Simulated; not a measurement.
The structure below was handed to an optimiser as a first guess. PtS, multiplicity 3.

```xyz
2

Pt    -0.0156    -0.0382    -1.0799
S      0.0156     0.0382     1.0799
```
Charge 0, spin multiplicity 3.

Task: Does this structure survive relaxation with PBE/def2-TZVP with def2 ECPs, unrestricted, and what comes out?

Result: After 5 energy evaluations the energy has fallen by 11.17 kJ/mol and the intended bonds are there. The end point (C∞v): minimum.

Final geometry:
```xyz
2

Pt    -0.0149    -0.0364    -1.0288
S      0.0149     0.0364     1.0288
```

No other multiplicity that converged ends lower. At the end point <S²> = 2.00. Spin–orbit coupling is left out, which matters for heavy atoms. Bonds are judged by distance (1.2 times the sum of covalent radii, 1.32 for bridging hydrogen, 1.5 where pieces are held stiffly; atoms across a flat four-ring of two O, N, S or halogen bridges, and doubly bridged s-block atoms, are not joined).
